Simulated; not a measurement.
System: GeSe, charge 0, singlet. GeSe (SMILES [Ge]=[Se]).
B3LYP-D3(BJ)/def2-TZVP minimum from the program:
```xyz
2

Ge     0.0000     0.0000    -1.1111
Se     0.0000     0.0000     1.0458
```

Total energies in cc-pVQZ, 10 correlated electrons, 28 frozen orbitals. Radicals and triplets start from unrestricted determinants; spin-orbit coupling is neglected. Correlated methods leave the cores frozen (noble-gas shells, and filled d and f shells in the p block). No relativity. The T1 diagnostic of GeSe ([Ge]=[Se], singlet) reaches 0.030 in the sets run.

```json
[
 {"method": "HF", "program": "unnamed code", "energy (Eh)": "-4475.34062", "minus CCSDT(Q) (mEh)": "287.21"},
 {"method": "MP2", "program": "unnamed code", "energy (Eh)": "-4475.59287", "minus CCSDT(Q) (mEh)": "34.96"},
 {"method": "CCSD", "program": "unnamed code", "energy (Eh)": "-4475.60764", "minus CCSDT(Q) (mEh)": "20.19"},
 {"method": "CCSD(T)", "program": "unnamed code", "energy (Eh)": "-4475.62553", "minus CCSDT(Q) (mEh)": "2.29"},
 {"method": "CCSDT(Q)", "program": "unnamed code", "energy (Eh)": "-4475.62783", "minus CCSDT(Q) (mEh)": "0.00"}
]
```

Rough core times of the program's runs on a shared machine: CCSD(T) under 20 s, CCSDT(Q) 7 min.
